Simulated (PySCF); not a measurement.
A barrier at the coupled-cluster level

Start structure (CH5BFN, singlet), relaxed at PBE0-D4/def2-TZVP:

B1  (0.130, -0.011, 0.539)
N2  (1.324, 0.616, 0.173)
C3  (-1.002, -0.418, -0.465)
H4  (-1.186, -1.495, -0.409)
F5  (-0.042, -0.277, 1.848)
H6  (1.546, 0.855, -0.776)
H7  (2.030, 0.863, 0.844)
H8  (-0.781, -0.164, -1.503)
H9  (-1.943, 0.068, -0.189)
(Å)

The step: CH₅BFN ([CH3][B]([NH2])[F]) → CH₂BF ([CH2][B][F]) + NH₃ (still joined by a long B–N bond); bonds formed: N2–H4; bonds broken: C3–H4; bonds weakened to dative contacts: B1–N2. Computed with PySCF 2.14 with density fitting (its default auxiliary sets; JK sets also for MP2 and CCSD(T)) (basis: def2-TZVPP and def2-QZVPP); correlated methods freeze the cores. Extrapolation: Hartree–Fock as exp(−7.88 √X), correlation as X^−2.97. Energies below are by CCSD(T) at an estimated basis limit (MP2 extrapolated from triple and quadruple zeta, plus CCSD(T) − MP2 in triple zeta).

(1) What are the electronic barrier and the energy of the step, from the start structure to the end structure? (To be estimated.)

No T1 diagnostic of these runs exceeds 0.013.

## Answers

(1) The calculation gives: Barrier 81.90 kcal/mol; step energy 54.23 kcal/mol (uphill); reverse barrier, their difference, 27.67 kcal/mol. Barrier and step energy count from the start structure, the reverse barrier from the end structure.

The saddle point: One imaginary mode of 1631i cm⁻¹.
```csv
pair,start (Å),saddle (Å),end (Å)
N2–H4,3.33,1.29,1.02
B1–N2,1.40,1.56,1.60
C3–H4,1.09,1.56,2.60
```

Zero-point energy (harmonic, PBE0-D4): ZPE is 44.50 kcal/mol at the start and 41.08 kcal/mol at the saddle, so the barrier goes from 81.90 to 78.49 kcal/mol.

First-order rate constant out of the start structure at 298 K by transition-state theory, with harmonic vibrational free energies alone and no tunnelling: ΔA‡ = 78.90 kcal/mol, so k = (kB T/h) exp(−ΔA‡/kB T) ≈ 10^-45 s⁻¹ (an order of magnitude at best: rotation, the number of equivalent paths and anharmonicity are left out).

Labels in which every atom is bracketed show which atoms are joined, not bond orders.

For scale, one of the runs: CCSD(T)/def2-TZVPP, 194 basis functions, launched by `OMP_NUM_THREADS=4 python run.py`. Hardware: 4 CPU threads of a Oxide Virtual Turin-like, shared host. Wall time 4.1 min; peak host memory 2.5 GiB.
